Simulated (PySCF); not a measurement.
**Rn (radon, neutral) across methods**

[Xe] 4f14 5d10 6s1 6p6 7p1, high-spin 3P determinant (an excited configuration). All numbers are calculated (PySCF 2.14, scalar relativity through the core potential, in aug-cc-pVQZ-PP with one added diffuse shell each of s, p, d, f, g type with ECP60MDF (8s8p6d4f3g, 117 functions)).

```
 method  E (hartree)  mean ε 6p α (eV)  mean ε 6p β (eV)  mean ε 7p α (eV)  Σ⟨r²⟩ (bohr²)   ⟨S²⟩
    M06    -287.8035           -14.155           -13.082            -1.539          134.0  2.002
    UHF   -286.59776           -18.126           -15.303            -2.221          144.3  2.015
    PBE    -287.8411           -13.148           -12.521            -1.482          128.0  2.001
wB97X-V    -287.7617           -17.026           -15.821            -2.311          137.1  2.003
 r2SCAN    -287.9261           -13.649           -12.773            -1.436          128.9  2.005
   PBE0    -287.8083           -14.602           -13.498            -1.738          130.3  2.003
 revPBE    -287.8986           -13.134           -12.493            -1.496          128.5  2.001
```

(1) Estimate the same row for LDA.

Energies and moments cover only the electrons outside the core potential. Spin-orbit coupling, absent here, splits the open shell strongly. The outer electron is Rydberg-like, and this basis confines it to a smaller radius and binds it less than a complete one would.

## Answers

(1) E (hartree) = -287.4839; mean ε 6p α (eV) = -13.274; mean ε 6p β (eV) = -12.731; mean ε 7p α (eV) = -1.444; Σ⟨r²⟩ (bohr²) = 127.9; ⟨S²⟩ = 2.001.
